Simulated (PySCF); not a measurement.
Match the calculated data to a structure.

All candidates are C10H12O.

- Rotational structure: rotational constants A, B, C: 2.470, 0.701, 0.593 GHz [GFN2-xTB]
- NMR, other nuclei: isotropic shieldings of nuclei other than C and H, by class: -285 (1 O) ppm [GIAO PBE0/pcSseg-1]
- Dipole: 2.96 D [PBE0/pcSseg-1]
- 1H NMR: chemical shifts (computed TMS as zero) by class: 8.47 (2 H), 7.83 (1 H), 7.79 (2 H), 3.40 (1 H), 1.29 (6 H) ppm [GIAO PBE0/pcSseg-1]
- 13C NMR: chemical shifts (computed TMS as zero) by class: 208.0 (1 C), 139.0 (1 C), 138.9 (1 C), 135.6 (2 C), 134.0 (2 C), 39.1 (1 C), 21.6 (2 C) ppm [GIAO PBE0/pcSseg-1]

Gas-phase values; electronic properties from PySCF, density fitting. Levels stand in brackets. The structure is a single GFN2-xTB conformer in the gas phase; no vibrational or solvent corrections. NMR classes are plain means over equivalent atoms (diastereotopic ones count apart unless rotation or inversion swaps them), as if these changed places fast.

Task: Which candidate is it?
A. `CC(C)OC1c2ccccc21`
B. `C=C(C)c1ccc(OC)cc1`
C. `Cc1cc(C)c(C=O)c(C)c1`
D. `CCCC(=O)c1ccccc1`
E. `CC(C)C(=O)c1ccccc1`

Result: E. It is `CC(C)C(=O)c1ccccc1`. Numbering: `[CH3:1][CH:2]([CH3:3])[C:4](=[O:5])[c:6]1[cH:7][cH:8][cH:9][cH:10][cH:11]1`. Its formula, C10H12O, gives 5 degrees of unsaturation: 1 ring and 4 π bonds in the structure found (Kekulé form). 10 carbons fall into 7 classes; from least to most shielded: ketone carbonyl carbon [C4] (208.0 ppm), substituted aromatic carbon [C6] (139.0 ppm), aromatic CH carbon [C9] (138.9 ppm), aromatic CH carbon [C7/C11] (135.6 ppm, 2 C, up to 2.7 ppm apart in this geometry), aromatic CH carbon [C8/C10] (134.0 ppm, 2 C), sp3 carbon next to a carbonyl [C2] (39.1 ppm), methyl carbon [C1/C3] (21.6 ppm, 2 C, up to 4.7 ppm apart in this geometry). Hydrogen classes from least to most shielded: 2 H on the ortho carbons, C7/C11 (8.47 ppm, a mean of values up to 0.6 ppm apart in this geometry), 1 H on the para carbon, C9 (7.83 ppm), 2 H on the meta carbons, C8/C10 (7.79 ppm), 1 H on an sp3 carbon next to a carbonyl, C2 (3.40 ppm), 6 H on 2 methyl carbons, C1/C3 (1.29 ppm, a mean of values up to 0.8 ppm apart in this geometry). The other shieldings belong to: -285 ppm, ketone oxygen [O5]. The optimised geometry has point group C1 and is an asymmetric top.

The others, at the same levels:
- `CC(C)OC1c2ccccc21` fails: it has 6 carbon classes against 7; its computed 13C shifts are 142.2 (2 C), 135.3 (2 C), 123.1 (2 C), 69.4 (1 C), 66.4 (1 C), 24.3 (2 C) ppm, 1H shifts are 7.83 (2 H), 7.60 (2 H), 5.99 (1 H), 2.94 (1 H), 0.94 (6 H) ppm and rotational constant A is 2.250 GHz (against 2.470 GHz).
- `CCCC(=O)c1ccccc1` fails: it has 8 carbon classes against 7; its computed 13C shifts are 203.1 (1 C), 140.4 (1 C), 138.9 (1 C), 134.7 (2 C), 133.8 (2 C), 45.0 (1 C), 21.4 (1 C), 15.9 (1 C) ppm, 1H shifts are 8.49 (2 H), 7.82 (1 H), 7.77 (2 H), 2.90 (2 H), 1.89 (2 H), 1.13 (3 H) ppm and rotational constant A is 2.921 GHz (against 2.470 GHz).
- `C=C(C)c1ccc(OC)cc1` fails: it has 8 carbon classes against 7; its computed 13C shifts are 166.5 (1 C), 153.0 (1 C), 140.2 (1 C), 132.3 (2 C), 117.6 (2 C), 117.0 (1 C), 55.7 (1 C), 25.0 (1 C) ppm, 1H shifts are 7.62 (2 H), 6.98 (2 H), 5.47 (1 H), 5.32 (1 H), 3.92 (3 H), 2.22 (3 H) ppm and rotational constant A is 3.291 GHz (against 2.470 GHz).
- `Cc1cc(C)c(C=O)c(C)c1` fails: its computed 13C shifts are 196.1 (1 C), 150.9 (1 C), 150.3 (2 C), 135.3 (2 C), 131.0 (1 C), 24.9 (2 C), 24.3 (1 C) ppm, 1H shifts are 10.98 (1 H), 7.19 (2 H), 2.83 (6 H), 2.47 (3 H) ppm and rotational constant A is 1.697 GHz (against 2.470 GHz).

Each candidate is one conformer, not necessarily the lowest. The conformers computed, where there is a choice (atom-mapped SMILES and torsion angles):
- `[CH3:1][CH:2]([CH3:3])[C:4](=[O:5])[c:6]1[cH:7][cH:8][cH:9][cH:10][cH:11]1`: C1–C2–C4–O5 -16°, C2–C4–C6–C7 169°
- `[CH3:1][CH:2]([CH3:3])[O:4][CH:5]1[c:6]2[cH:7][cH:8][cH:9][cH:10][c:11]21`: C1–C2–O4–C5 86°, C2–O4–C5–C6 -40°
- `[CH3:1][CH2:2][CH2:3][C:4](=[O:5])[c:6]1[cH:7][cH:8][cH:9][cH:10][cH:11]1`: C1–C2–C3–C4 180°, C2–C3–C4–O5 0°, C3–C4–C6–C7 180°
- `[CH2:1]=[C:2]([CH3:3])[c:4]1[cH:5][cH:6][c:7]([O:8][CH3:9])[cH:10][cH:11]1`: C1–C2–C4–C5 34°, C6–C7–O8–C9 1°
- `[CH3:1][c:2]1[cH:3][c:4]([CH3:5])[c:6]([CH:7]=[O:8])[c:9]([CH3:10])[cH:11]1`: C4–C6–C7–O8 180°

Time and hardware: 5 timed runs behind this (PBE0/pcSseg-1 NMR shielding; inputs of 23 atoms) needed 42 s to 2.4 min of wall time each (median 61 s), on one thread of Arm Neoverse V2 (where recorded). Some hosts were shared, so the times are rough.
